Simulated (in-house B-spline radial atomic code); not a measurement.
Ionisation energies with and without relativity, with size and susceptibility from the Dirac run. Dirac energy differences include first-order Breit, QED and recoil terms. NIST's values go from ground level to ground level; the uncertainty of those that are theory runs from under 0.1 % in few-electron ions to several per cent in heavy many-electron ones. Computed with an all-electron radial atomic-structure program (B-spline basis): non-relativistic Hartree-Fock and Dirac-Hartree-Fock, averages of the configuration (point nuclei without relativity, finite nuclei with it).

For ions that NIST doesn't list, the configuration is carried over from the isoelectronic series.

| ion | configuration | configuration after | ionisation non-relativistic (eV) | ionisation Dirac Breit and QED (eV) | tabulated value (eV) | radius at density 0.001 (bohr) | diamagnetic susceptibility (10⁻⁶ cm³/mol) |
| --- | --- | --- | --- | --- | --- | --- | --- |
| Ar2+ | [Ne] 3s2 3p4 | [Ne] 3s2 3p3 | 41.38 | 41.37 | 40.735 | 3.188 | -12.43 |
| Cr2+ | [Ar] 3d4 | [Ar] 3d3 | 28.94 | 28.75 | 30.959 | 3.058 | -12.988 |
| Mn2+ | [Ar] 3d5 | [Ar] 3d4 | 30.47 | 30.26 | 33.668 | 3.015 | -12.82 |
| Se2+ | [Ar] 3d10 4s2 4p2 | [Ar] 3d10 4s2 4p1 | 30.16 | 30.20 | 31.697 | 3.604 | -19.161 |
| Nb2+ | [Kr] 4d3 | [Kr] 4d2 | 23.77 | 23.41 | 25.04 | 3.622 | -24.513 |
| Pd2+ | [Kr] 4d8 | [Kr] 4d7 | 33.01 | 32.50 | 32.93 | 3.313 | -23.807 |
| Tb2+ | [Xe] 4f9 | [Xe] 4f8 | 24.75 | 20.59 | 21.82 | 3.391 | -30.38 |
| Er2+ | [Xe] 4f12 | [Xe] 4f11 | 25.69 | 20.97 | 22.7 | 3.298 | -28.928 |
| Tm2+ | [Xe] 4f13 | [Xe] 4f12 | ? | ? | ? | ? | ? |
| Pb2+ | [Xe] 4f14 5d10 6s2 | [Xe] 4f14 5d10 6s1 | 26.10 | 29.78 | 31.9373 | 3.728 | -36.468 |
| No2+ | [Rn] 5f14 | [Rn] 5f13 | 34.58 | 24.85 | 25.8 | 3.411 | -40.132 |
| Lr2+ | [Rn] 5f14 7s1 | [Rn] 5f14 | ? | ? | ? | ? | ? |
| Db2+ | [Rn] 5f14 6d2 7s1 | [Rn] 5f14 6d2 | ? | ? | ? | ? | ? |
| Og2+ | [Rn] 5f14 6d10 7s2 7p4 | [Rn] 5f14 6d10 7s2 7p3 | 25.89 | 28.11 | - | 4.241 | -58.766 |

**Question.** Fill in the row of Tm2+.

**Answer.** ionisation non-relativistic (eV): 25.91; ionisation Dirac Breit and QED (eV): 21.00; tabulated value (eV): 23.66; radius at density 0.001 (bohr): 3.27; diamagnetic susceptibility (10⁻⁶ cm³/mol): -28.475.

**Question.** Fill in the row of Lr2+.

**Answer.** ionisation non-relativistic (eV): 17.36; ionisation Dirac Breit and QED (eV): 20.58; tabulated value (eV): 21.8; radius at density 0.001 (bohr): 4.098; diamagnetic susceptibility (10⁻⁶ cm³/mol): -45.374.

**Question.** Fill in the row of Db2+.

**Answer.** ionisation non-relativistic (eV): 18.62; ionisation Dirac Breit and QED (eV): 22.94; tabulated value (eV): 23.1; radius at density 0.001 (bohr): 4.152; diamagnetic susceptibility (10⁻⁶ cm³/mol): -47.849.

Time and hardware: 56 timed runs behind this took 0.04 to 2.4 s of wall time each (median 0.54 s), on one thread (processor not recorded).
